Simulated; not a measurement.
Calculated with an electronic-structure code (gas phase, PBE0-D4/def2-TZVP geometries, no zero-point term in ΔE). CCSD(T)/CBS is the MP2 limit (def2-TZVPP, def2-QZVPP) plus CCSD(T) − MP2 in def2-TZVPP, frozen cores. This one scheme is used for every species, atoms too. DFT in def2-TZVPP. No spin–orbit coupling; open shells (•) take unrestricted orbitals. Spin–orbit coupling would lower the free atoms: a little for C, O, Si. Each species was taken in one conformer, which may not be the lowest.

Consider the atomization: `C=CO[Si](O)(O)O` → 2 C• + 6 H• + 4 O• + Si•.

| species | ωB97M-V energy (Eh) |
| --- | --- |
| `C=CO[Si](O)(O)O` | -670.44795 |
| C• | -37.84639 |
| H• | -0.49411 |
| O• | -75.07717 |
| Si• | -289.35250 |

Work out ΔE.

ΔE = 6 × (-0.49411) + 4 × (-75.07717) + 2 × (-37.84639) + (-289.35250) − (-670.44795) = 2.12933 Eh = +1336.2 kcal/mol. CCSD(T)/CBS gives +1337.6 kcal/mol.

Largest T1 diagnostic among the species: 0.012.

From PBE to PBE0 (25 % exact exchange), in def2-TZVPP and without D4, ΔE moves by −32.9 kcal/mol: exact exchange takes away binding that semilocal exchange gives to molecules. The D4 term adds +11.7 kcal/mol with B3LYP and +6.2 kcal/mol with PBE0; it sums over pairs of atoms, weighted by their polarisabilities, and B3LYP, whose exchange is more repulsive, gets the larger term. In def2-TZVPP, CCSD(T) changes the Hartree–Fock value by +354.3 kcal/mol (the triples alone add +22.6 kcal/mol) and MP2 changes it by +394.2 kcal/mol; breaking electron pairs costs correlation energy, which Hartree–Fock lacks.

B3LYP here is the variant with VWN-RPA as its local correlation; programs differ in this.

For atomizations the MP2-based limit and the directly extrapolated one differ by several kJ/mol either way, and by 10 to 25 for some Ge, Se and Sn compounds, so smaller differences from it don't rank the levels.

Wall-clock times of runs on species here (13 atoms): PBE0-D4/def2-TZVPP single point, 2.9 s; wB97M-V/def2-TZVPP single point, 3.5 s; MP2/def2-QZVPP single point, 5.5 s; CCSD(T)/def2-TZVPP single point, 8.5 s; PBE0-D4/def2-TZVP relaxation, 31 s. They ran on one NVIDIA H100 GPU, with 2 threads of AMD EPYC 7R13. The hosts and some GPUs were shared, and the program was a development build.
